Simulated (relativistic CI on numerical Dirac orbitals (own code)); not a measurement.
One change at a time: Ds¹⁰⁹⁺

Base calculation: Dirac-Coulomb-Breit CI, orbitals from a KLI potential per configuration, a model potential for QED.

CI space: 1s, 2s, 2p, 3s, 3p, 3d, 4s, 4p, 4d, 4f, 5s, 5p, 5d, 5f, 5g, 6s, 6p, 6d. Levels of other configurations are missing.

The lowest level and the first level of each name with at least 55 % of one term (blank where a level has no safe partner in the second run):

```csv
Level,Base (eV),Shift (eV)
1s 2S_1/2,0,0
2p 2P°_1/2,150028,+459
2s 2S_1/2,150347,+390
2p 2P°_3/2,161456,+469
3p 2P°_1/2,181624,+487
3s 2S_1/2,181717,+466
3d 2D_3/2,185024,+495
3p 2P°_3/2,185031,+488
3d 2D_5/2,185762,+494
4p 2P°_1/2,192134,+493
4s 2S_1/2,192171,+484
4d 2D_3/2,193537,+496
4p 2P°_3/2,193540,+493
4f 2F°_5/2,193852,+496
4d 2D_5/2,193853,+495
4f 2F°_7/2,193998,+496
5p 2P°_1/2,196780,+494
5s 2S_1/2,196799,+490
5d 2D_3/2,197484,+496
5p 2P°_3/2,197485,+494
5f 2F°_5/2,197645,+496
5d 2D_5/2,197646,+496
```

(1) One thing was changed in a second run, which moved the levels as shown. Which?
A. Breit term removed
B. non-relativistic limit
C. QED terms removed
D. configuration mixing switched off

Answers

(1) C. QED terms removed. QED shifts follow the density of s (and p1/2) electrons at the nucleus, so configurations move by their count of such electrons; where none moves, the smaller shifts of p3/2 electrons and of j = l + 1/2 against j = l − 1/2 set the pattern.

Of two timed runs behind this, the shorter took 0.23 s of wall time and the longer 1.5 s, on one thread (processor not recorded).
